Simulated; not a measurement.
One start relaxed at several levels (unnamed code in def2-TZVP; PBE unrestricted, r2SCAN unrestricted, B3LYP (VWN5) unrestricted, PBE0 unrestricted): TiC, multiplicity 1.

```xyz
2

Ti    -0.0125    -0.0005    -1.1776
C      0.0125     0.0005     1.1776
```
Charge 0, spin multiplicity 1.

Bonds are judged by distance (1.2 times the sum of covalent radii, 1.32 for bridging hydrogen, 1.5 where pieces are held stiffly; atoms across a flat four-ring of two O, N, S or halogen bridges, and doubly bridged s-block atoms, are not joined).

The multiplicity alone is fixed; the levels may sit in different spatial states. CCSD(T) was run as well and is left out as doubtful (T1 = 0.141).

| level | first stationary point | lowering from it (kcal/mol) | final structure | point group | C–Ti bonds (Å) | lowest mode (cm⁻¹) | rough cost (core-s, shared machine) |
|---|---|---|---|---|---|---|---|
| PBE | minimum | 0.0 | same bonds | C∞v | 1.633 | 889 | 100 |
| r2SCAN | minimum | 0.0 | same bonds | C∞v | 1.630 | 889 | 400 |
| B3LYP (VWN5) | minimum | 0.0 | same bonds | C∞v | 1.604 | 999 | 200 |
| PBE0 | minimum | 0.0 | same bonds | C∞v | ? | ? | 200 |

Problem. Estimate the withheld PBE0 entries.

Solution. 
- PBE0, C–Ti bonds (Å): 1.588
- PBE0, lowest mode (cm⁻¹): 1016

PBE: No other multiplicity that converged ends lower.
PBE: With <S²> = 0.42, this M_S = 0 solution mixes singlet and triplet and is not a pure singlet.
r2SCAN: At this level the state lies 2.18 kcal/mol above the end found at multiplicity 3.
r2SCAN: With <S²> = 0.39, this M_S = 0 solution mixes singlet and triplet and is not a pure singlet.
B3LYP (VWN5): At this level the state lies 0.93 kcal/mol above the end found at multiplicity 3.
B3LYP (VWN5): With <S²> = 0.53, this M_S = 0 solution mixes singlet and triplet and is not a pure singlet.
PBE0: At this level the state lies 1.30 kcal/mol above the end found at multiplicity 3.
PBE0: With <S²> = 0.37, this M_S = 0 solution mixes singlet and triplet and is not a pure singlet.
